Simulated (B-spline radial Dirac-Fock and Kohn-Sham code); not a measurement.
## Cross section and asymmetry of the 5d5/2 subshell of Ac⁷⁺

System: actinium as Ac⁷⁺, configuration [Xe] 4f14 5d10 6s2 6p2. The computed 5d5/2 threshold is 165.4 eV; without correlation, outer thresholds are uncertain by 1 to 2 eV. With an open shell the threshold is an average over the terms of the final ion.

Model: a relativistic central-field model (Hartree-Slater potential of the initial state, Latter tail, multipole expansion of the photon field, Dirac-Fock thresholds). Program: a radial atomic solver. Interchannel coupling and autoionising resonances are not included, so magnitudes near threshold are approximate.

```
kinetic energy (eV)  σ (Mb)      β
                1.5   0.479   1.47
                1.9   0.474   1.49
                2.3   0.468   1.51
                2.9   0.460   1.53
                3.7   0.451   1.55
                4.6   0.440   1.57
                5.7   0.426   1.59
                7.2   0.409   1.60
                9.0   0.391   1.61
               11.2   0.369   1.60
               14.0   0.347   1.58
               17.5   0.322   1.53
               21.9   0.294   1.44
               27.4   0.259   1.29
               34.2   0.225   1.05
               42.8   0.198   0.75
               53.5   0.173   0.35
               66.9   0.155  -0.07
               83.7   0.143  -0.43
              104.7   0.138  -0.65
              130.9   0.138  -0.69
              163.6   0.140  -0.54
              204.6   0.143  -0.30
              255.8   0.143  -0.01
              319.9   0.139   0.27
              400.0   0.130   0.51
```

The cross section has a minimum of 0.14 Mb near 131 eV kinetic energy, a Cooper minimum, where a dipole matrix element changes sign; it needs a radial node in the bound orbital. It is largest at the lowest energy, 0.479 Mb. β ranges from -0.69 (at 130.9 eV) to 1.61.

Run: 9.5 s of CPU time on 1 thread of Neoverse-N1 (shared host), peak memory 0.40 GiB.
